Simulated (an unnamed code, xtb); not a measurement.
One start relaxed at several levels (xtb for GFN2-xTB, else the unnamed code in def2-TZVP; the unnamed code runs restricted): F2H4Si3, drawn as F[Si]1(F)[SiH2][SiH2]1.

```xyz
9

F      1.0275     2.3043    -0.4200
F     -0.0670     0.5826    -2.4896
Si     0.8508    -0.9393     0.3314
Si    -1.1607     0.0080     0.6073
Si     0.2851     0.8568    -0.8636
H      0.8198    -2.1985    -0.4273
H      1.7977    -0.6608     1.4212
H     -1.2877     0.7923     1.8445
H     -2.2656    -0.7454    -0.0039
```
Charge 0, spin multiplicity 1.

The start has about Cs symmetry, which a relaxation tends to keep; saddle points are then followed down their imaginary modes, and whether a run stops on one can hang on numerical noise. Bonds are judged by distance (1.2 times the sum of covalent radii, 1.32 for bridging hydrogen, 1.5 where pieces are held stiffly; atoms across a flat four-ring of two O, N, S or halogen bridges, and doubly bridged s-block atoms, are not joined).

| level | first stationary point | lowering from it (kcal/mol) | final structure | point group | F–Si bonds (Å) | Si–Si bonds (Å) | Si–H bonds (Å) | lowest mode (cm⁻¹) | rough cost (core-s, shared machine) |
|---|---|---|---|---|---|---|---|---|---|
| GFN2-xTB | minimum | 0.0 | same bonds | C2v | 1.620 | 2.323 to 2.420 | 1.472 | 40 | - |
| PBE | probably a shallow saddle point (49i cm⁻¹; another run reaches a lower structure with the same bonds) | 0.0 | same bonds | C2 | 1.611 | 2.324 to 2.398 | 1.496 to 1.498 | 63 | 500 |
| PBE0 | minimum | 0.0 | same bonds | C2v | 1.591 | 2.312 to 2.396 | 1.486 | 21 | 400 |

GFN2-xTB: Another start of this set ends 25.3 kcal/mol lower at this level (F[Si][SiH2][SiH2]F; C1).
